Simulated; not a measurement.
The numbers below are computed, except where a source is named.
Np, 93 electrons, occupied as [Rn] 5f4 6d1 7s2 (the NIST ground configuration). Level of theory: Dirac Kohn-Sham, PBE, spin-unpolarised, spherical densities, point nucleus; open shells are shared between the two j in proportion to 2j + 1 (a radial shooting solver on a logarithmic mesh with Libxc functionals).

X-ray form factor f0, the Fourier transform of the density (f0(0) = 93):

sin(theta)/lambda (1/angstrom)  f0 (electrons)
0.05                                    91.244
0.1                                     87.209
0.15                                    82.589
0.2                                     78.004
0.25                                    73.587
0.3                                     69.425
0.4                                     62.087
0.5                                     55.990
0.6                                     50.810
0.8                                     42.394
1                                       35.956
1.25                                    29.744
1.5                                     24.813
2                                       18.033

Timing: the run behind this took 0.34 s on one thread of Arm Neoverse N1. The host was shared with other jobs.
